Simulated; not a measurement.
`NC1C[SiH2]1` + HCl → `ClC1C[SiH2]1` + NH₃  (substitution at a C–N bond)

Computed with an electronic-structure code on PBE0-D4/def2-TZVP structures; ΔE is electronic, products minus reactants. CCSD(T)/CBS is the MP2 limit (def2-TZVPP, def2-QZVPP) plus CCSD(T) − MP2 in def2-TZVPP, frozen cores. This one scheme is used for every species. DFT in def2-TZVPP. HSE06 is defined as in plane-wave codes. Each species was taken in one conformer, which may not be the lowest.

```csv
level,ΔE (kcal/mol)
B97M-V,-2.2
BHLYP-D4,-2.0
CAM-B3LYP-D4,-1.5
HSE06,-1.9
MP2/def2-SVP,2.1
HF/def2-QZVPP,-1.7
MP2/def2-QZVPP,-2.9
CCSD/CBS(def2),-2.2
```

Question: What does CCSD(T)/CBS give? (An estimate is asked.)

Answer: The calculation gave: -2.5 kcal/mol. The listed levels differ from it by 0.3, 0.5, 1.0, 0.6, 4.6, 0.8, -0.4, 0.3 kcal/mol.

Largest T1 diagnostic among the species: 0.011.

From BLYP to BHLYP (50 % exact exchange), in def2-TZVPP and without D4, ΔE moves by +1.1 kcal/mol. At CCSD(T), def2-SVP lies +5.2 kcal/mol from the extrapolated value and def2-TZVPP +1.0 kcal/mol. Leaving LDA and LC-ωPBE aside and taking each functional with its dispersion term where it has one, the values, not all of them listed here, spread over 1.2 kcal/mol, from BLYP-D4 to CAM-B3LYP-D4. LDA lies +2.0 kcal/mol from PBE without D4.

CCSD(T)/CBS has its own doubt, a few kJ/mol and more with outer-core shells, so smaller differences from it don't rank the levels.

Wall-clock times of runs on species here (2 to 11 atoms): BLYP-D4/def2-TZVPP single point (4 runs), 0.2 to 3.2 s each; BHLYP-D4/def2-TZVPP single point (4 runs), 0.25 to 4.3 s each; CCSD(T)/def2-QZVPP single point (2 runs), 0.95 to 10 s each; PBE0-D4/def2-TZVP vibrational analysis (4 runs), 1.5 s to 3.2 min each. They ran on 2 threads of various AMD EPYC, Arm Neoverse and Intel Xeon processors (where recorded). Some hosts were shared, and the program was a development build.
